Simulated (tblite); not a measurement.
Species: C₅H₇NO₂.
Numbering: `[O:1]=[C:2]([OH:3])[C@@H:4]1[CH2:5][CH:6]=[N:7][CH2:8]1` (hydrogens: H9 on O3; H10 on C4; H11, H12 on C5; H13 on C6; H14, H15 on C8)

Computed with GFN2-xTB (tblite), gas phase: Langevin dynamics at 300 K from the optimised GFN2-xTB geometry, time step 0.5 fs, friction 0.01 fs⁻¹, 2000 steps. The instantaneous temperature is 2·E(kin)/(3Nk) with all 3N coordinates.

```json
{"t (fs)": "0", "T (K)": "239", "E(pot) above start (eV)": "0.000", "O1=C2 (Å)": "1.202", "C2–O3 (Å)": "1.340", "C2–C4 (Å)": "1.506", "C4–C5 (Å)": "1.533", "C5–C6 (Å)": "1.501", "O3–H9 (Å)": "0.971", "O1–C2–C4–C5 (°)": "17"}
{"t (fs)": "25", "T (K)": "182", "E(pot) above start (eV)": "0.316", "O1=C2 (Å)": "1.196", "C2–O3 (Å)": "1.342", "C2–C4 (Å)": "1.531", "C4–C5 (Å)": "1.512", "C5–C6 (Å)": "1.544", "O3–H9 (Å)": "0.975", "O1–C2–C4–C5 (°)": "9"}
{"t (fs)": "50", "T (K)": "231", "E(pot) above start (eV)": "0.364", "O1=C2 (Å)": "1.187", "C2–O3 (Å)": "1.328", "C2–C4 (Å)": "1.505", "C4–C5 (Å)": "1.536", "C5–C6 (Å)": "1.475", "O3–H9 (Å)": "0.962", "O1–C2–C4–C5 (°)": "14"}
{"t (fs)": "75", "T (K)": "220", "E(pot) above start (eV)": "0.363", "O1=C2 (Å)": "1.203", "C2–O3 (Å)": "1.326", "C2–C4 (Å)": "1.509", "C4–C5 (Å)": "1.549", "C5–C6 (Å)": "1.514", "O3–H9 (Å)": "0.956", "O1–C2–C4–C5 (°)": "0"}
{"t (fs)": "100", "T (K)": "243", "E(pot) above start (eV)": "0.410", "O1=C2 (Å)": "1.180", "C2–O3 (Å)": "1.340", "C2–C4 (Å)": "1.548", "C4–C5 (Å)": "1.582", "C5–C6 (Å)": "1.518", "O3–H9 (Å)": "1.005", "O1–C2–C4–C5 (°)": "-1"}
{"t (fs)": "125", "T (K)": "305", "E(pot) above start (eV)": "0.325", "O1=C2 (Å)": "1.209", "C2–O3 (Å)": "1.326", "C2–C4 (Å)": "1.509", "C4–C5 (Å)": "1.523", "C5–C6 (Å)": "1.507", "O3–H9 (Å)": "0.947", "O1–C2–C4–C5 (°)": "2"}
{"t (fs)": "150", "T (K)": "171", "E(pot) above start (eV)": "0.512", "O1=C2 (Å)": "1.223", "C2–O3 (Å)": "1.330", "C2–C4 (Å)": "1.546", "C4–C5 (Å)": "1.549", "C5–C6 (Å)": "1.505", "O3–H9 (Å)": "0.990", "O1–C2–C4–C5 (°)": "-4"}
{"t (fs)": "175", "T (K)": "282", "E(pot) above start (eV)": "0.368", "O1=C2 (Å)": "1.193", "C2–O3 (Å)": "1.353", "C2–C4 (Å)": "1.563", "C4–C5 (Å)": "1.529", "C5–C6 (Å)": "1.465", "O3–H9 (Å)": "0.952", "O1–C2–C4–C5 (°)": "-3"}
{"t (fs)": "200", "T (K)": "214", "E(pot) above start (eV)": "0.598", "O1=C2 (Å)": "1.202", "C2–O3 (Å)": "1.326", "C2–C4 (Å)": "1.510", "C4–C5 (Å)": "1.515", "C5–C6 (Å)": "1.470", "O3–H9 (Å)": "0.990", "O1–C2–C4–C5 (°)": "-6"}
{"t (fs)": "225", "T (K)": "311", "E(pot) above start (eV)": "0.627", "O1=C2 (Å)": "1.231", "C2–O3 (Å)": "1.350", "C2–C4 (Å)": "1.541", "C4–C5 (Å)": "1.594", "C5–C6 (Å)": "1.455", "O3–H9 (Å)": "0.949", "O1–C2–C4–C5 (°)": "-10"}
{"t (fs)": "250", "T (K)": "357", "E(pot) above start (eV)": "0.485", "O1=C2 (Å)": "1.180", "C2–O3 (Å)": "1.360", "C2–C4 (Å)": "1.475", "C4–C5 (Å)": "1.549", "C5–C6 (Å)": "1.469", "O3–H9 (Å)": "1.000", "O1–C2–C4–C5 (°)": "-4"}
{"t (fs)": "275", "T (K)": "266", "E(pot) above start (eV)": "0.448", "O1=C2 (Å)": "1.213", "C2–O3 (Å)": "1.372", "C2–C4 (Å)": "1.503", "C4–C5 (Å)": "1.503", "C5–C6 (Å)": "1.519", "O3–H9 (Å)": "0.949", "O1–C2–C4–C5 (°)": "-3"}
{"t (fs)": "300", "T (K)": "284", "E(pot) above start (eV)": "0.387", "O1=C2 (Å)": "1.193", "C2–O3 (Å)": "1.374", "C2–C4 (Å)": "1.530", "C4–C5 (Å)": "1.543", "C5–C6 (Å)": "1.521", "O3–H9 (Å)": "0.998", "O1–C2–C4–C5 (°)": "-4"}
{"t (fs)": "325", "T (K)": "420", "E(pot) above start (eV)": "0.350", "O1=C2 (Å)": "1.186", "C2–O3 (Å)": "1.328", "C2–C4 (Å)": "1.485", "C4–C5 (Å)": "1.544", "C5–C6 (Å)": "1.488", "O3–H9 (Å)": "0.977", "O1–C2–C4–C5 (°)": "-3"}
{"t (fs)": "350", "T (K)": "264", "E(pot) above start (eV)": "0.565", "O1=C2 (Å)": "1.228", "C2–O3 (Å)": "1.343", "C2–C4 (Å)": "1.478", "C4–C5 (Å)": "1.579", "C5–C6 (Å)": "1.477", "O3–H9 (Å)": "0.961", "O1–C2–C4–C5 (°)": "1"}
{"t (fs)": "375", "T (K)": "350", "E(pot) above start (eV)": "0.316", "O1=C2 (Å)": "1.206", "C2–O3 (Å)": "1.355", "C2–C4 (Å)": "1.502", "C4–C5 (Å)": "1.526", "C5–C6 (Å)": "1.513", "O3–H9 (Å)": "0.987", "O1–C2–C4–C5 (°)": "2"}
{"t (fs)": "400", "T (K)": "324", "E(pot) above start (eV)": "0.507", "O1=C2 (Å)": "1.203", "C2–O3 (Å)": "1.354", "C2–C4 (Å)": "1.464", "C4–C5 (Å)": "1.528", "C5–C6 (Å)": "1.540", "O3–H9 (Å)": "0.975", "O1–C2–C4–C5 (°)": "3"}
{"t (fs)": "425", "T (K)": "366", "E(pot) above start (eV)": "0.560", "O1=C2 (Å)": "1.219", "C2–O3 (Å)": "1.323", "C2–C4 (Å)": "1.546", "C4–C5 (Å)": "1.532", "C5–C6 (Å)": "1.525", "O3–H9 (Å)": "0.961", "O1–C2–C4–C5 (°)": "-3"}
{"t (fs)": "450", "T (K)": "360", "E(pot) above start (eV)": "0.364", "O1=C2 (Å)": "1.194", "C2–O3 (Å)": "1.315", "C2–C4 (Å)": "1.534", "C4–C5 (Å)": "1.509", "C5–C6 (Å)": "1.481", "O3–H9 (Å)": "0.971", "O1–C2–C4–C5 (°)": "-1"}
{"t (fs)": "475", "T (K)": "390", "E(pot) above start (eV)": "0.337", "O1=C2 (Å)": "1.194", "C2–O3 (Å)": "1.361", "C2–C4 (Å)": "1.547", "C4–C5 (Å)": "1.500", "C5–C6 (Å)": "1.498", "O3–H9 (Å)": "0.977", "O1–C2–C4–C5 (°)": "3"}
{"t (fs)": "500", "T (K)": "215", "E(pot) above start (eV)": "0.724", "O1=C2 (Å)": "1.218", "C2–O3 (Å)": "1.343", "C2–C4 (Å)": "1.492", "C4–C5 (Å)": "1.481", "C5–C6 (Å)": "1.490", "O3–H9 (Å)": "0.955", "O1–C2–C4–C5 (°)": "4"}
{"t (fs)": "525", "T (K)": "343", "E(pot) above start (eV)": "0.563", "O1=C2 (Å)": "1.204", "C2–O3 (Å)": "1.358", "C2–C4 (Å)": "1.523", "C4–C5 (Å)": "1.511", "C5–C6 (Å)": "1.514", "O3–H9 (Å)": "0.982", "O1–C2–C4–C5 (°)": "16"}
{"t (fs)": "550", "T (K)": "465", "E(pot) above start (eV)": "0.472", "O1=C2 (Å)": "1.193", "C2–O3 (Å)": "1.333", "C2–C4 (Å)": "1.573", "C4–C5 (Å)": "1.539", "C5–C6 (Å)": "1.494", "O3–H9 (Å)": "0.972", "O1–C2–C4–C5 (°)": "24"}
{"t (fs)": "575", "T (K)": "317", "E(pot) above start (eV)": "0.754", "O1=C2 (Å)": "1.213", "C2–O3 (Å)": "1.309", "C2–C4 (Å)": "1.533", "C4–C5 (Å)": "1.529", "C5–C6 (Å)": "1.489", "O3–H9 (Å)": "0.968", "O1–C2–C4–C5 (°)": "32"}
{"t (fs)": "600", "T (K)": "484", "E(pot) above start (eV)": "0.506", "O1=C2 (Å)": "1.214", "C2–O3 (Å)": "1.310", "C2–C4 (Å)": "1.509", "C4–C5 (Å)": "1.575", "C5–C6 (Å)": "1.478", "O3–H9 (Å)": "0.982", "O1–C2–C4–C5 (°)": "40"}
{"t (fs)": "625", "T (K)": "328", "E(pot) above start (eV)": "0.667", "O1=C2 (Å)": "1.190", "C2–O3 (Å)": "1.328", "C2–C4 (Å)": "1.518", "C4–C5 (Å)": "1.556", "C5–C6 (Å)": "1.527", "O3–H9 (Å)": "0.964", "O1–C2–C4–C5 (°)": "31"}
{"t (fs)": "650", "T (K)": "422", "E(pot) above start (eV)": "0.671", "O1=C2 (Å)": "1.191", "C2–O3 (Å)": "1.396", "C2–C4 (Å)": "1.540", "C4–C5 (Å)": "1.508", "C5–C6 (Å)": "1.455", "O3–H9 (Å)": "0.971", "O1–C2–C4–C5 (°)": "49"}
{"t (fs)": "675", "T (K)": "337", "E(pot) above start (eV)": "0.679", "O1=C2 (Å)": "1.202", "C2–O3 (Å)": "1.364", "C2–C4 (Å)": "1.529", "C4–C5 (Å)": "1.502", "C5–C6 (Å)": "1.484", "O3–H9 (Å)": "0.968", "O1–C2–C4–C5 (°)": "43"}
{"t (fs)": "700", "T (K)": "426", "E(pot) above start (eV)": "0.519", "O1=C2 (Å)": "1.222", "C2–O3 (Å)": "1.366", "C2–C4 (Å)": "1.500", "C4–C5 (Å)": "1.507", "C5–C6 (Å)": "1.513", "O3–H9 (Å)": "0.957", "O1–C2–C4–C5 (°)": "51"}
{"t (fs)": "725", "T (K)": "379", "E(pot) above start (eV)": "0.689", "O1=C2 (Å)": "1.192", "C2–O3 (Å)": "1.309", "C2–C4 (Å)": "1.549", "C4–C5 (Å)": "1.613", "C5–C6 (Å)": "1.531", "O3–H9 (Å)": "0.972", "O1–C2–C4–C5 (°)": "53"}
{"t (fs)": "750", "T (K)": "518", "E(pot) above start (eV)": "0.553", "O1=C2 (Å)": "1.190", "C2–O3 (Å)": "1.308", "C2–C4 (Å)": "1.519", "C4–C5 (Å)": "1.554", "C5–C6 (Å)": "1.530", "O3–H9 (Å)": "0.957", "O1–C2–C4–C5 (°)": "68"}
{"t (fs)": "775", "T (K)": "428", "E(pot) above start (eV)": "0.488", "O1=C2 (Å)": "1.223", "C2–O3 (Å)": "1.305", "C2–C4 (Å)": "1.502", "C4–C5 (Å)": "1.489", "C5–C6 (Å)": "1.477", "O3–H9 (Å)": "0.973", "O1–C2–C4–C5 (°)": "67"}
{"t (fs)": "800", "T (K)": "396", "E(pot) above start (eV)": "0.354", "O1=C2 (Å)": "1.189", "C2–O3 (Å)": "1.357", "C2–C4 (Å)": "1.543", "C4–C5 (Å)": "1.508", "C5–C6 (Å)": "1.478", "O3–H9 (Å)": "0.984", "O1–C2–C4–C5 (°)": "66"}
{"t (fs)": "825", "T (K)": "291", "E(pot) above start (eV)": "0.600", "O1=C2 (Å)": "1.185", "C2–O3 (Å)": "1.358", "C2–C4 (Å)": "1.485", "C4–C5 (Å)": "1.578", "C5–C6 (Å)": "1.561", "O3–H9 (Å)": "0.974", "O1–C2–C4–C5 (°)": "65"}
{"t (fs)": "850", "T (K)": "288", "E(pot) above start (eV)": "0.504", "O1=C2 (Å)": "1.234", "C2–O3 (Å)": "1.357", "C2–C4 (Å)": "1.453", "C4–C5 (Å)": "1.632", "C5–C6 (Å)": "1.540", "O3–H9 (Å)": "0.964", "O1–C2–C4–C5 (°)": "75"}
{"t (fs)": "875", "T (K)": "298", "E(pot) above start (eV)": "0.506", "O1=C2 (Å)": "1.191", "C2–O3 (Å)": "1.363", "C2–C4 (Å)": "1.475", "C4–C5 (Å)": "1.562", "C5–C6 (Å)": "1.507", "O3–H9 (Å)": "0.987", "O1–C2–C4–C5 (°)": "72"}
{"t (fs)": "900", "T (K)": "384", "E(pot) above start (eV)": "0.543", "O1=C2 (Å)": "1.189", "C2–O3 (Å)": "1.370", "C2–C4 (Å)": "1.513", "C4–C5 (Å)": "1.498", "C5–C6 (Å)": "1.516", "O3–H9 (Å)": "0.959", "O1–C2–C4–C5 (°)": "79"}
{"t (fs)": "925", "T (K)": "296", "E(pot) above start (eV)": "0.707", "O1=C2 (Å)": "1.240", "C2–O3 (Å)": "1.343", "C2–C4 (Å)": "1.554", "C4–C5 (Å)": "1.509", "C5–C6 (Å)": "1.571", "O3–H9 (Å)": "1.009", "O1–C2–C4–C5 (°)": "70"}
{"t (fs)": "950", "T (K)": "452", "E(pot) above start (eV)": "0.451", "O1=C2 (Å)": "1.193", "C2–O3 (Å)": "1.278", "C2–C4 (Å)": "1.512", "C4–C5 (Å)": "1.562", "C5–C6 (Å)": "1.519", "O3–H9 (Å)": "0.945", "O1–C2–C4–C5 (°)": "74"}
{"t (fs)": "975", "T (K)": "395", "E(pot) above start (eV)": "0.463", "O1=C2 (Å)": "1.200", "C2–O3 (Å)": "1.300", "C2–C4 (Å)": "1.513", "C4–C5 (Å)": "1.554", "C5–C6 (Å)": "1.470", "O3–H9 (Å)": "1.010", "O1–C2–C4–C5 (°)": "73"}
{"t (fs)": "1000", "T (K)": "287", "E(pot) above start (eV)": "0.563", "O1=C2 (Å)": "1.217", "C2–O3 (Å)": "1.347", "C2–C4 (Å)": "1.480", "C4–C5 (Å)": "1.549", "C5–C6 (Å)": "1.490", "O3–H9 (Å)": "0.967", "O1–C2–C4–C5 (°)": "75"}
```

Problem. From 500 fs on, how do temperature and potential energy compare with equipartition?

Solution. The mean temperature of these 21 frames is 369 K against the target 300 K, and the mean potential energy 0.57 eV against 39 × kT/2 = 0.50 eV for 39 classical harmonic modes. For 15 atoms in a canonical ensemble the temperature itself scatters by T·√(2/(3N)) = 63 K; here its standard deviation is 76 K. These frames run hotter than the target by 23 %; at their own mean temperature equipartition would give 0.62 eV. The whole run lasts only 10 friction times of 100 fs, so these averages carry a wide statistical error.

Problem. What are the kinetic and total energies of the listed frame with the highest potential energy?

Solution. The one at 575 fs, 0.754 eV above the start. Its kinetic energy is 3NkT/2 = 0.614 eV at 317 K, so the sum is 1.37 eV; over the listed frames the sum runs from 0.46 to 1.56 eV, since the thermostat adds and removes energy.

Problem. How much do the listed bonds fluctuate from 500 fs on?

Solution. 
```csv
bond,at the start (Å),mean (Å),standard deviation (Å)
O1=C2,1.202,1.204,0.016
C2–O3,1.340,1.338,0.029
C2–C4,1.506,1.515,0.028
C4–C5,1.533,1.539,0.039
C5–C6,1.501,1.506,0.029
O3–H9,0.971,0.972,0.016
```

The motion is classical and holds no zero-point motion.

What follows is the cost of the whole dynamics run. Time: 16 s wall; peak memory 0.18 GiB. Hardware: Arm Neoverse N1, one thread, shared host.
